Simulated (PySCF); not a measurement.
Simulated C 1s region for `CC[Si@@H]1CC[SiH2]O1`, binding energy against the vacuum level.

Every computed line was given a Gaussian of 0.7 eV full width at half maximum and an area set by the number of equivalent atoms; the highest printed point is 100. Computed with PySCF, delta-SCF UKS SCAN, pcX-2 on the ionised atom, pcseg-1 elsewhere, spin-free X2C.

binding energy (eV), intensity and a bar:
```
    289.1          0 
    289.2          1 
    289.3          3 #
    289.4          6 ##
    289.5         12 ####
    289.6         23 #######
    289.7         38 ###########
    289.8         57 #################
    289.9         77 #######################
    290.0         92 ############################
    290.1        100 ##############################
    290.2         99 ##############################
    290.3         90 ###########################
    290.4         77 #######################
    290.5         64 ###################
    290.6         54 ################
    290.7         46 ##############
    290.8         39 ############
    290.9         32 ##########
    291.0         24 #######
    291.1         17 #####
    291.2         11 ###
    291.3          6 ##
    291.4          3 #
    291.5          1 
    291.6          1 
    291.7          0 
    291.8          0
```

Problem. Count the maxima, the lines and the sites behind this envelope.

Solution. The curve has 1 maximum (at 290.1 eV). Under it lie 4 lines from 4 inequivalent carbon sites. At this width some lines have no maximum of their own.

Problem. Decompose the envelope and assign each component. Numbering: `[CH3:1][CH2:2][Si@@H:3]1[CH2:4][CH2:5][SiH2:6][O:7]1`.

Solution. 
| position (eV) | relative area | line | atoms | environment |
| --- | --- | --- | --- | --- |
| 290.07 | 1 | C 1s | C2 | sp3 carbon bound to silicon |
| 290.09 | 1 | C 1s | C4 | sp3 carbon bound to silicon |
| 290.17 | 1 | C 1s | C5 | sp3 carbon bound to silicon |
| 290.75 | 1 | C 1s | C1 | methyl carbon |

Lowest listed C 1s: C2, bonded to C, 2 H and Si. Highest, 0.68 eV above it: C1, bonded to C and 3 H. The widest gap between neighbouring values is 0.58 eV, between 290.17 and 290.75 eV. Summing the Pauling electronegativity differences to the bonded atoms, each weighted by its formal bond order, gives -1.35 for the lowest site and -1.05 for the highest; no listed site has a larger sum than the highest. The values 290.07 and 290.09 eV lie too close for their order to be trusted.

No satellites, vibrations or lifetime broadening are included. The structure is a single PBE0-D3(BJ)/def2-SVP conformer in the gas phase; no vibrational or solvent corrections.

Cost: the PySCF run behind this (19 atoms in its input) took 84 s of wall time on one thread of Arm Neoverse V2, with a peak memory of 0.85 GiB. The host was shared with other jobs, which can slow a run.
